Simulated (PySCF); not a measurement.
Precursor series Zn CH3-N(CH3)2. Isolated molecules, 0 K electronic values unless said otherwise. One relaxed conformer stands for each flexible species; it need not be the lowest.

Method: PBE-D3(BJ)/def2-TZVP // BP86-D3(BJ)/def2-SVP run with PySCF 2.14.0. 

```tsv
species	LUMO (eV)	HOMO (eV)	mean distance from the central atom to its bonded neighbours (Å)	charge on the central atom (meta-Löwdin) (e)
0 of 2 CH3 replaced by N(CH3)2 ([Zn(CH3)2])	-0.54	-6.03	1.948	1.01
1 of 2 CH3 replaced by N(CH3)2 ([Zn(CH3)(N(CH3)2)])	-0.77	-4.36	1.879	1.03
2 of 2 CH3 replaced by N(CH3)2	-1.11	-4.52	1.814	1.07
```
